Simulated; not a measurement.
Neutral zinc, 30 electrons, occupied as [Ar] 3d10 4s2. Method: scalar-relativistic Kohn-Sham, PBE, spin-polarised, spherical densities, finite nucleus; Fermi nuclear charge, rms radius 3.9283 fm; computed with a radial shooting solver on a logarithmic mesh with Libxc functionals.

Radial electron density D(r) = 4 pi r^2 rho(r):

r (bohr),D(r) (e/bohr)
0.002193,1.130
0.002878,1.844
0.003778,2.971
0.004998,4.768
0.006561,7.381
0.008611,11.10
0.0113,16.06
0.01484,22.12
0.01947,28.57
0.02556,34.00
0.03355,36.60
0.04439,35.21
0.05827,31.33
0.07648,29.23
0.1004,32.75
0.1318,39.75
0.173,41.55
0.227,33.01
0.298,21.93
0.3943,19.89
0.5175,24.08
0.6793,22.77
0.8917,14.82
1.17,7.258
1.536,3.342
2.016,1.789
2.647,1.003
3.502,0.4478
4.597,0.1406
6.033,0.02681
7.919,0.002591

D(r) has 3 maxima, at r = 0.0352, 0.160, 0.570 bohr, and minima at 0.0753, 0.358 bohr, inside which lie 2.10, 10.88 electrons.

Run time: the calculation behind this needed 0.22 s of wall time on one thread (processor not recorded).
